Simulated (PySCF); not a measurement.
Isomers of C9H14.

All values: PBE0/pcSseg-1 (PySCF) at GFN2-xTB geometries, gas phase, one conformer each.

Task: Rank by the highest IAO charge on any atom, highest value first.
A. `C=C(C#CC)C(C)(C)C`
B. `[CH3:1][CH2:2][C:3]1=[CH:4][CH:5]=[CH:6][C:7]1([CH3:8])[CH3:9]` with C1–C2–C3–C4 0°
C. `[CH:1]#[C:2]/[C:3](=[CH:4]/[CH2:5][CH3:6])[CH:7]([CH3:8])[CH3:9]` with C3–C4–C5–C6 -110°, C2–C3–C7–C8 -57°

Result: C (+0.200 e), A (+0.171 e), B (+0.149 e).

Task: Rank by HOMO–LUMO gap, highest first.
A. `[CH3:1][CH:2]([CH3:3])[C:4]1=[CH:5][CH2:6][CH:7]=[CH:8][CH2:9]1` with C1–C2–C4–C5 -127°, C4–C5–C6–C7 10°, C5–C6–C7–C8 -10°, C7–C8–C9–C4 12°, C2–C4–C9–C8 168°
B. tetramethylcyclopentadiene (`CC1=C(C)C(C)=C(C)C1`)
C. `C=C(C#CC)C(C)(C)C`
D. `[CH2:1]=[CH:2][C@@H:3]1[C@H:4]2[CH2:5][CH2:6][CH2:7][CH2:8][C@@H:9]12` with C1–C2–C3–C4 36°, C2–C3–C4–C5 139°, C3–C4–C5–C6 55°, C4–C5–C6–C7 49°, C5–C6–C7–C8 -68°
E. `[CH2:1]=[CH:2][C:3](=[CH2:4])[C:5](=[CH2:6])[CH2:7][CH2:8][CH3:9]` with C1–C2–C3–C4 -173°, C2–C3–C5–C6 62°, C3–C5–C7–C8 69°, C5–C7–C8–C9 -177°
F. `[CH2:1]=[CH:2][C:3]([CH:4]=[CH2:5])=[C:6]([CH3:7])[CH2:8][CH3:9]` with C1–C2–C3–C4 24°, C2–C3–C4–C5 42°, C3–C6–C8–C9 -95°

Result: A (7.15 eV), D (6.99 eV), C (6.24 eV), E (5.73 eV), B (5.51 eV), F (5.33 eV).

All values together:

```
                       SMILES  μ (D)  HOMO (eV)  LUMO (eV)  lowest IAO charge (e)  highest IAO charge (e)  lowest Hirshfeld charge (e)  highest Hirshfeld charge (e)
              C=CC(=C)C1CCCC1   0.35      -6.67      -0.68             -0.326 (C)              +0.154 (H)                   -0.103 (C)                    +0.046 (H)
            C=C(C#CC)C(C)(C)C   0.74      -6.57      -0.33             -0.435 (C)              +0.171 (H)                   -0.121 (C)                    +0.060 (H)
              CCC1=C(C)CCC=C1   0.52      -5.81      -0.44             -0.423 (C)              +0.148 (H)                   -0.118 (C)                    +0.044 (H)
          CC1=C(C)C(C)=C(C)C1   0.15      -5.47       0.04             -0.427 (C)              +0.153 (H)                   -0.120 (C)                    +0.048 (H)
CC(C)[C@@H]1[C@H]2C=CC[C@H]21   0.35      -6.49       0.57             -0.416 (C)              +0.151 (H)                   -0.120 (C)                    +0.049 (H)
             C=CC(C=C)=C(C)CC   0.72      -5.98      -0.66             -0.429 (C)              +0.153 (H)                   -0.119 (C)                    +0.046 (H)
              CCC1=CC=CC1(C)C   0.70      -6.00      -0.32             -0.414 (C)              +0.149 (H)                   -0.116 (C)                    +0.048 (H)
             C=CC(=C)C(=C)CCC   0.40      -6.54      -0.80             -0.416 (C)              +0.153 (H)                   -0.117 (C)                    +0.047 (H)
 C=C[C@@H]1[C@H]2CCCC[C@@H]12   0.81      -6.62       0.37             -0.347 (C)              +0.150 (H)                   -0.119 (C)                    +0.045 (H)
            C#C/C(=C/CC)C(C)C   0.95      -6.62      -0.43             -0.416 (C)              +0.200 (H)                   -0.121 (C)                    +0.089 (H)
              CC(C)C1=CCC=CC1   0.25      -6.55       0.60             -0.418 (C)              +0.149 (H)                   -0.119 (C)                    +0.043 (H)
           C=C[C@@H]1CC=CCCC1   0.39      -6.92       0.39             -0.329 (C)              +0.149 (H)                   -0.110 (C)                    +0.043 (H)
```

Conformers: `[CH2:1]=[CH:2][C:3](=[CH2:4])[CH:5]1[CH2:6][CH2:7][CH2:8][CH2:9]1` with C1–C2–C3–C4 175°, C2–C3–C5–C6 169°, C3–C5–C6–C7 168°, C5–C6–C7–C8 -37°, C6–C7–C8–C9 14°, C7–C8–C9–C5 14°; `[CH3:1][CH2:2][C:3]1=[C:4]([CH3:5])[CH2:6][CH2:7][CH:8]=[CH:9]1` with C1–C2–C3–C4 89°, C3–C4–C6–C7 36°, C4–C6–C7–C8 -47°, C6–C7–C8–C9 32°, C2–C3–C9–C8 162°; `[CH3:1][CH:2]([CH3:3])[C@@H:4]1[C@H:5]2[CH:6]=[CH:7][CH2:8][C@@H:9]12` with C1–C2–C4–C5 -84°; `[CH2:1]=[CH:2][C:3]([CH:4]=[CH2:5])=[C:6]([CH3:7])[CH2:8][CH3:9]` with C1–C2–C3–C4 24°, C2–C3–C4–C5 42°, C3–C6–C8–C9 -95°; `[CH3:1][CH2:2][C:3]1=[CH:4][CH:5]=[CH:6][C:7]1([CH3:8])[CH3:9]` with C1–C2–C3–C4 0°; `[CH2:1]=[CH:2][C:3](=[CH2:4])[C:5](=[CH2:6])[CH2:7][CH2:8][CH3:9]` with C1–C2–C3–C4 -173°, C2–C3–C5–C6 62°, C3–C5–C7–C8 69°, C5–C7–C8–C9 -177°; `[CH2:1]=[CH:2][C@@H:3]1[C@H:4]2[CH2:5][CH2:6][CH2:7][CH2:8][C@@H:9]12` with C1–C2–C3–C4 36°, C2–C3–C4–C5 139°, C3–C4–C5–C6 55°, C4–C5–C6–C7 49°, C5–C6–C7–C8 -68°; `[CH:1]#[C:2]/[C:3](=[CH:4]/[CH2:5][CH3:6])[CH:7]([CH3:8])[CH3:9]` with C3–C4–C5–C6 -110°, C2–C3–C7–C8 -57°; `[CH3:1][CH:2]([CH3:3])[C:4]1=[CH:5][CH2:6][CH:7]=[CH:8][CH2:9]1` with C1–C2–C4–C5 -127°, C4–C5–C6–C7 10°, C5–C6–C7–C8 -10°, C7–C8–C9–C4 12°, C2–C4–C9–C8 168°; `[CH2:1]=[CH:2][C@@H:3]1[CH2:4][CH:5]=[CH:6][CH2:7][CH2:8][CH2:9]1` with C1–C2–C3–C4 -122°, C2–C3–C4–C5 156°, C3–C4–C5–C6 33°, C5–C6–C7–C8 30°, C6–C7–C8–C9 -81°.

Timing: 12 timed runs behind this (PBE0/pcSseg-1 NMR shielding; inputs of 23 atoms) took 34 s to 2.4 min of wall time each (median 52 s), on one thread of various AMD EPYC and Arm Neoverse processors (where recorded). Some hosts were shared with other jobs, which can slow a run.
